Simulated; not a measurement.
Correlation energies from several functionals, in hartree. Species: Li [He] 2s1; Po19+ [Kr] 4d10 4f14 5s2 5p3; Ca2+ [Ar]. Method: non-relativistic Kohn-Sham, exchange-only LDA, spin-polarised, spherical densities, point nucleus; computed with a radial shooting solver on a logarithmic mesh with Libxc functionals. Every spin shell is full or empty, so the densities are truly spherical. Functionals are evaluated on that one density, not self-consistently.

| functional | Li | Po19+ | Ca2+ |
|---|---|---|---|
| PW92 | -0.14961 | -7.4680 | -1.5113 |
| VWN5 | -0.15028 | -7.4973 | -1.5184 |
| PZ | -0.14898 | -7.4768 | -1.5085 |
| Chachiyo | -0.14646 | -7.3986 | -1.4854 |
| PBEsol | -0.063937 | -4.7214 | -0.85707 |
| LYP | -0.053426 | -3.7071 | -0.78848 |
| P86 | -0.051983 | -4.7843 | -0.84087 |
| AM05 | -0.13059 | -7.0452 | -1.3755 |
| TPSS | -0.048734 | -4.2025 | -0.74298 |
| r2SCAN | -0.045752 | -4.2490 | -0.73133 |

Timing: 3 timed runs behind this needed 0.1 to 0.33 s of wall time each, on one thread (processor not recorded).
